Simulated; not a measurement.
## What each rung costs, and what it gives

Saddle point of CH4BClO, singlet (CH₄BClO ([CH3][O][BH][Cl]) → CH₂BClO ([Cl][B]1[CH2][O]1) + H₂; bonds formed: B1–C4, H2–H5; bonds broken: B1–H2, C4–H5), PBE0-D4/def2-TZVP structure:

```xyz
8
angstrom
B 0.1738 -0.1532 0.6428
H 1.4505 -0.4368 0.5177
O -0.6158 -1.1103 -0.0229
C -0.5378 0.0759 -0.7651
H 1.1287 0.2438 -0.1143
Cl -0.1083 0.6602 2.1938
H -1.3956 0.7429 -0.6963
H -0.0956 -0.0224 -1.7559
```

Barriers are electronic and count from the start structure reached by relaxing down the imaginary mode.

Basis: as named in each row; cores frozen in the correlated methods. B3LYP uses VWN-RPA correlation. Extrapolation: Hartree–Fock as exp(−7.88 √X), correlation as X^−2.97.

Times are rough, for one single point on 2 threads of a shared host (Arm Neoverse V2).

The estimate by CCSD(T) at an estimated basis limit (MP2 extrapolated from triple and quadruple zeta, plus CCSD(T) − MP2 in triple zeta) is 71.03 kcal/mol.

```json
{"method": "HF", "basis": "STO-3G", "time (s)": "under 1", "barrier (kcal/mol)": "129.28", "method less estimate": "58.25"}
{"method": "PBE-D4", "basis": "STO-3G", "time (s)": "under 1", "barrier (kcal/mol)": "94.52", "method less estimate": "23.49"}
{"method": "SPW92", "basis": "def2-SVP", "time (s)": "under 1", "barrier (kcal/mol)": "54.36", "method less estimate": "-16.67"}
{"method": "B3LYP-D4", "basis": "6-31G", "time (s)": "under 1", "barrier (kcal/mol)": "83.98", "method less estimate": "12.95"}
{"method": "PBE-D4", "basis": "def2-SVP", "time (s)": "under 1", "barrier (kcal/mol)": "59.36", "method less estimate": "-11.67"}
{"method": "PBE0-D4", "basis": "def2-SVP", "time (s)": "under 1", "barrier (kcal/mol)": "64.56", "method less estimate": "-6.47"}
{"method": "SPW92", "basis": "def2-TZVPP", "time (s)": "1", "barrier (kcal/mol)": "54.69", "method less estimate": "-16.34"}
{"method": "PBE-D4", "basis": "def2-TZVPP", "time (s)": "2", "barrier (kcal/mol)": "59.51", "method less estimate": "-11.52"}
{"method": "BLYP-D4", "basis": "def2-TZVPP", "time (s)": "2", "barrier (kcal/mol)": "67.36", "method less estimate": "-3.66"}
{"method": "CCSD(T)", "basis": "def2-SVP", "time (s)": "2", "barrier (kcal/mol)": "73.55", "method less estimate": "2.52"}
{"method": "BHLYP-D4", "basis": "def2-TZVPP", "time (s)": "2", "barrier (kcal/mol)": "77.68", "method less estimate": "6.65"}
{"method": "PBE0-D4", "basis": "def2-TZVPP", "time (s)": "2", "barrier (kcal/mol)": "64.54", "method less estimate": "-6.49"}
{"method": "B3LYP-D4", "basis": "def2-TZVPP", "time (s)": "2", "barrier (kcal/mol)": "70.84", "method less estimate": "-0.19"}
{"method": "CAM-B3LYP-D4", "basis": "def2-TZVPP", "time (s)": "3", "barrier (kcal/mol)": "72.50", "method less estimate": "1.47"}
{"method": "wB97M-V", "basis": "def2-SVP", "time (s)": "3", "barrier (kcal/mol)": "68.90", "method less estimate": "-2.13"}
{"method": "r2SCAN-D4", "basis": "def2-TZVPP", "time (s)": "4", "barrier (kcal/mol)": "64.10", "method less estimate": "-6.93"}
{"method": "r2SCAN0-D4", "basis": "def2-TZVPP", "time (s)": "4", "barrier (kcal/mol)": "67.60", "method less estimate": "-3.43"}
{"method": "RPA on PBE", "basis": "def2-TZVPP", "time (s)": "4", "barrier (kcal/mol)": "71.27", "method less estimate": "0.24"}
{"method": "B2PLYP", "basis": "def2-TZVPP", "time (s)": "4", "barrier (kcal/mol)": "71.70", "method less estimate": "0.67"}
{"method": "PBE-QIDH", "basis": "def2-TZVPP", "time (s)": "4", "barrier (kcal/mol)": "68.64", "method less estimate": "-2.39"}
{"method": "wB97X-V", "basis": "def2-TZVPP", "time (s)": "7", "barrier (kcal/mol)": "70.17", "method less estimate": "-0.86"}
{"method": "wB97M-V", "basis": "def2-TZVPP", "time (s)": "8", "barrier (kcal/mol)": "69.41", "method less estimate": "-1.62"}
{"method": "B97M-V", "basis": "def2-TZVPP", "time (s)": "8", "barrier (kcal/mol)": "65.76", "method less estimate": "-5.27"}
{"method": "MP2", "basis": "def2-QZVPP", "time (s)": "13", "barrier (kcal/mol)": "68.48", "method less estimate": "-2.55"}
{"method": "CCSD(T)", "basis": "def2-TZVPP", "time (s)": "46", "barrier (kcal/mol)": "71.35", "method less estimate": "0.32"}
```

All methods are single points on the PBE0-D4 structures.

T1 diagnostic: at most 0.015.

Labels in which every atom is bracketed show which atoms are joined, not bond orders.
